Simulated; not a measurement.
Results of a calculation; reference values are marked as such.
All-electron atom: Li+ in [He].

Level of theory: scalar-relativistic Kohn-Sham, LDA (Slater exchange, Perdew-Wang correlation), spin-polarised, spherical densities, finite nucleus; Fermi nuclear charge, rms radius 2.444 fm (a radial shooting solver on a logarithmic mesh with Libxc functionals).

Energy parts (eV):
part                    energy
total                 -194.370
kinetic                192.072
electron-nucleus      -433.082
Hartree                 88.276
exchange-correlation   -41.636

Orbitals (lengths in bohr, moments of r in powers of bohr; r(90%) holds 90 % of the orbital's charge):
orbital,occ.,eigenvalue (eV),<r^2>,r(90%)
1s,2,-59.5965,0.4682,1.06

The highest occupied level is 1s at -59.597 eV. The electron density at the nucleus is 13.49 e/bohr^3 (large components only). The density falls to 0.001 e/bohr^3 at r = 1.86 bohr. For comparison, the ionisation energy in NIST's Atomic Spectra Database is 75.640 eV (theoretical). In exact Kohn-Sham theory the highest level is minus the ionisation energy, but local and semilocal functionals leave it too shallow, through self-interaction and a potential that decays too fast; potentials with the right tail come closer.

Time and hardware: the run behind this took 0.04 s of wall time on one thread (processor not recorded).
